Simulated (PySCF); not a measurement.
Here is a job for PySCF. The molecule is not at equilibrium: one C–H bond (fifth and thirteenth atoms) is stretched to 2.4 times its length. The SCF reference is closed-shell RHF, which describes such a broken bond poorly.
```python
from pyscf import gto, scf, mcscf
import numpy

mol = gto.M(
    atom='''
Si    1.33257525    0.66654397    0.16078945
Cl    2.84315162    0.07318582    1.37153289
C    -0.04978088   -0.62533662    0.21314451
Si   -1.51482180   -0.31943166   -0.97282983
C    -2.81929778   -1.67989253   -0.70843059
C    -2.27763752    1.38388117   -0.61857172
H     1.88731138    0.80051535   -1.18443274
H     0.87726363    1.96248337    0.66078688
H    -0.43024136   -0.69451820    1.23367136
H     0.37337866   -1.60562815   -0.00994699
H    -1.02863324   -0.36450493   -2.36353942
H    -3.66355138   -1.55057628   -1.37871645
H    -1.82583991   -4.04845462   -1.14909476
H    -3.20532755   -1.67143751    0.30727909
H    -1.56988159    2.17962394   -0.82805474
H    -3.15771098    1.55695780   -1.23012402
H    -2.57907924    1.47823479    0.42077081
''',
    basis='sto-3g',
    verbose=3,
)

mf = scf.RHF(mol)
mf.kernel()
mc = mcscf.CASSCF(mf, 2, 2)
mc.fix_spin_(ss=0.0)
mc = mc.state_average_([0.5, 0.5])
mc.kernel()
```

Question: Estimate the number of basis functions that SA2-CASSCF(2,2)/STO-3G (PySCF) returns for this input.

Answer: 53

Question: Estimate the SCF-reference dipole moment that SA2-CASSCF(2,2)/STO-3G returns for this input.

Answer: 3.83 D

Question: What is the computed SCF-reference Mulliken (on the basis functions themselves) charges in atom order (SA2-CASSCF(2,2)/STO-3G)?

Answer: Si1 0.82, Cl2 -0.41, C3 -0.46, Si4 0.81, C5 -0.25, C6 -0.37, H7 -0.14, H8 -0.14, H9 0.05, H10 0.06, H11 -0.16, H12 0.05, H13 -0.09, H14 0.05, H15 0.05, H16 0.06, H17 0.06

Question: What nuclear repulsion energy does SA2-CASSCF(2,2)/STO-3G give?

Answer: 422.0030 Eh

Question: What total energy of the lowest state does SA2-CASSCF(2,2)/STO-3G give?

Answer: -1144.3598 Eh (a singlet; the second state in the average came out as a triplet despite `fix_spin_(ss=0.0)`, so the orbitals are averaged over a singlet and a triplet)

Question: Predict the SCF-reference HOMO energy from SA2-CASSCF(2,2)/STO-3G.

Answer: -5.45 eV
